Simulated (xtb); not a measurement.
GeI (SMILES [Ge][I]), doublet, at a GFN2-xTB geometry. Base run: GFN2-xTB (xtb).

Geometry (Å):
```xyz
2

Ge     0.0000     0.0000    -1.5888
I      0.0000     0.0000     0.9593
```
Charge 0, spin multiplicity 2.
All else is at xtb's defaults.
Base energy -5.75790 Eh.

Variants of this job, named by their change:

```tsv
change	ΔE vs base (eV)	SCF cycles	dipole (D)
base	0.00	19	5.70
charge = 1; multiplicity = 3	15.41	19	-
charge = 1; multiplicity = 1	11.72	15	-
charge = 2; multiplicity = 2	35.03	16	-
charge = 0; multiplicity = 6	12.67	18	4.24
charge = -1; multiplicity = 1	-3.27	18	-
charge = 0; multiplicity = 4	4.43	18	0.08
```

All states are at the same geometry, so the differences are vertical. In GFN-xTB differences between charges lack an empirical shift and aren't ionisation energies, and spin states lack spin polarisation.
